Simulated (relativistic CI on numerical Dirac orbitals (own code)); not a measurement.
## Line list: Electric-dipole lines, Pa⁷²⁺

Calculated at this level of theory: Dirac-Coulomb-Breit CI, KLI orbitals optimised for each configuration, a model potential for QED, unscaled Slater integrals (own radial code, finite nucleus).

Configuration list (outside the closed core [Ne]): 3s²3p⁶3d, 3s²3p⁵3d², 3s3p⁶3d², 3s²3p⁶4s, 3s²3p⁶4p, 3s²3p⁶4d, 3s²3p⁵3d4s, 3s²3p⁶4f, 3s²3p⁵3d4p, 3s²3p⁵3d4d, 3s²3p⁵3d4f, 3s3p⁶3d4s, 3p⁶3d²4p, 3s3p⁶3d4p, 3s²3p⁶5s, 3s²3p⁶5p, 3s3p⁶3d4d, 3s²3p⁶5d, 3s²3p⁶5f, 3s3p⁶3d4f, 3s²3p⁶5g, 3p⁶3d³, 3p⁵3d⁴, 3p⁵3d³4s, 3p⁶3d²4s, 3p⁵3d²4s², 3p⁶3d²4d, 3p⁵3d³4d, 3p⁵3d²4s4d. Double excitations out of closed p, d and f shells are left out; levels of such configurations are missing from the list, as are those of other unlisted configurations, and high levels can miss mixing partners. These lack a partner that the ground configuration has and come out too high: 3s²3p⁵3d4p, 3s²3p⁵3d4f.

```tsv
λ vac (nm)	Lower	Upper	A (s⁻¹)	gf	Branching (%)
0.27532	3s²3p⁶3d ²D5/2 [2]	3s²3p⁵3d4d ²F°7/2 [346]	3.39e+14	3.08e+00	99.8
0.27536	3s²3p⁶3d ²D3/2 [1]	3s²3p⁵3d4d ²F°5/2 [280]	4.19e+14	2.86e+00	99.8
0.27539	3s²3p⁶3d ²D5/2 [2]	3s²3p⁵3d4d ²P°3/2 [345]	4.57e+14	2.08e+00	99.8
0.28826	3s²3p⁵3d² ⁴D°3/2 [3]	3s²3p⁵3d4f ⁴F5/2 [308]	3.60e+14	2.69e+00	50.6
0.28829	3s²3p⁶3d ²D3/2 [1]	3s²3p⁶4f ²F°5/2 [237]	4.68e+14	3.50e+00	93.5
0.28837	3s²3p⁵3d² ⁴F°5/2 [5]	3s²3p⁵3d4f ⁴G7/2 [314]	5.57e+14	5.56e+00	72.6
0.28858	3s²3p⁵3d² ²G°7/2 [6]	3s²3p⁵3d4f ²H9/2 [312]	7.47e+14	9.32e+00	95.9
0.28863	3s²3p⁵3d² ⁴D°1/2 [4]	3s²3p⁵3d4f ⁴F3/2 [309]	6.18e+14	3.09e+00	79.9
0.28872	3s²3p⁵3d² ⁴G°9/2 [9]	3s²3p⁵3d4f ²H11/2 [372]	3.82e+14	5.72e+00	72.9
0.28906	3s²3p⁵3d² ²G°7/2 [14]	3s²3p⁵3d4f ²H9/2 [378]	3.92e+14	4.91e+00	75.5
0.28928	3s²3p⁵3d² ²G°9/2 [18]	3s²3p⁵3d4f ²H11/2 [389]	4.97e+14	7.48e+00	93.1
0.28930	3s²3p⁵3d² ²H°11/2 [13]	3s²3p⁵3d4f ²I13/2 [375]	5.53e+14	9.72e+00	99.2
0.29001	3s²3p⁵3d² ²P°3/2 [7]	3s²3p⁵3d4f ²D5/2 [318]	4.44e+14	3.36e+00	75.7
0.29947	3s²3p⁵3d² ⁴G°11/2 [23]	3s²3p⁵3d4f ⁴H13/2 [399]	5.74e+14	1.08e+01	98.4
0.30024	3s²3p⁶3d ²D5/2 [2]	3s²3p⁶4f ²F°7/2 [239]	4.90e+14	5.30e+00	100.0
0.30061	3s²3p⁵3d² ⁴G°9/2 [9]	3s²3p⁵3d4f ²H11/2 [320]	3.98e+14	6.46e+00	88.7
0.30092	3s²3p⁵3d² ⁴F°7/2 [10]	3s²3p⁵3d4f ⁴F9/2 [321]	3.72e+14	5.05e+00	81.9
0.30101	3s²3p⁵3d² ⁴D°5/2 [8]	3s²3p⁵3d4f ⁴D7/2 [317]	4.12e+14	4.48e+00	87.4
0.30130	3s²3p⁵3d² ²H°11/2 [13]	3s²3p⁵3d4f ²I13/2 [322]	3.81e+14	7.26e+00	100.0
0.30186	3s²3p⁵3d² ²G°9/2 [18]	3s²3p⁵3d4f ⁴H11/2 [331]	3.62e+14	5.93e+00	93.1
```

Terms are leading LS components. Brackets give the number of a level in order of energy, since labels repeat. The list gives strong lines, with weight on those to low levels, without lines whose two gauges differ by over a factor of 2.5, among the lowest 400 of 2758 levels, so that lines to higher ones, which can be the strongest, are missing. Levels whose partners in the same complex of configurations lie outside the list can be far off, and so can their lines. Rates are taken at the computed energies, electric ones in the length gauge.

At this charge energies of transitions that change n are usually good to better than 1 %, and those within a shell (Δn = 0) to a few per cent.

LS names give the leading component of a level, which can be under half, so a name can repeat, a term be missing and a line seem to break the LS rules.

Timing: the run behind this took 5 s of wall time on one thread of Arm Neoverse N1. The host was shared with other jobs.
